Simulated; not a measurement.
Polarisabilities and homonuclear dispersion coefficients (atomic units). Method: scalar-relativistic Kohn-Sham, PBE, spin-unpolarised, spherical densities, finite nucleus; Fermi nuclear charge, rms radius of each element as measured or else 0.836 A^(1/3) + 0.57 fm; computed with a radial shooting solver on a logarithmic mesh with Libxc functionals. Response by self-consistent Sternheimer equations with the Hartree and adiabatic LDA kernel, the relativistic mass of each level held fixed and spin-orbit coupling left out. For heavy and open-shell atoms this level of theory can miss by tens of per cent. "Uncoupled" leaves out the induced potential. Quadrupole and octupole values are given only where no p, d or f shell is open.

Rh3+: configuration [Kr] 4d6; alpha1 (bohr^3) 4.918; alpha1, uncoupled 7.215; C6 22.61
Es2+: configuration [Rn] 5f11; alpha1 (bohr^3) 10.63; alpha1, uncoupled 26.39; C6 75.81
Ir3+: configuration [Xe] 4f14 5d6; alpha1 (bohr^3) 6.963; alpha1, uncoupled 10.62; C6 39.76
P+: configuration [Ne] 3s2 3p2; alpha1 (bohr^3) 14.75; alpha1, uncoupled 23.82; C6 76.50
Po+: configuration [Hg] 6p3; alpha1 (bohr^3) 27.17; alpha1, uncoupled 43.22
Mg2+: configuration [Ne]; alpha1 (bohr^3) 0.5144; alpha1, uncoupled 0.5827; alpha2 (bohr^5) 0.6079; alpha3 (bohr^7) 1.299; C6 0.6223; C8 3.747

Timing: 6 timed runs behind this took 0.17 to 1.1 s of wall time each (median 0.72 s), on one thread (processor not recorded).
